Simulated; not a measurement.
Someone meant to run the program with MP2/6-31G* on H₆BP, triplet, at the geometry of the source list (a higher spin typed on purpose: for a closed-shell molecule this is an excited state).

The program was given this input:
Input:
```yaml
crystal:
  periodic: [false, false, false]
  atoms:
    - {symbol: B, position_ang: [0.36690000, 0.85550000, 0.59250000]}
    - {symbol: H, position_ang: [1.48550000, 0.56600000, 0.88240000]}
    - {symbol: H, position_ang: [0.28800000, 1.78950000, -0.14270000]}
    - {symbol: H, position_ang: [-0.37050000, 0.91610000, 1.52620000]}
    - {symbol: P, position_ang: [-0.26610000, -0.62040000, -0.42970000]}
    - {symbol: H, position_ang: [0.35640000, -0.97610000, -1.61900000]}
    - {symbol: H, position_ang: [-1.56330000, -0.63340000, -0.92520000]}
    - {symbol: H, position_ang: [-0.29690000, -1.89720000, 0.11560000]}
basis:
  gaussian:
    orbitals: 6-31G*
total_charge: 1
magnetization: {spin_polarized: true, initial_magnetization: 2}
correlation: {method: mp2}
```

The log (banner, timings and long lists left out):

```
Error: a molecule whose nuclei and cores have a total charge of 26 cannot have a net charge of 1 together with 2 unpaired electrons
```

**Question.** What went wrong, and how is it mended?

**Answer.** The charge was typed as 1. The program stops before any SCF cycle: `Error: a molecule whose nuclei and cores have a total charge of 26 cannot have a net charge of 1 together with 2 unpaired electrons`. Mend: total_charge 0.
```diff
     orbitals: 6-31G*
-total_charge: 1
 magnetization: {spin_polarized: true, initial_magnetization: 2}
```
The mended run converges to -368.74155 Eh.
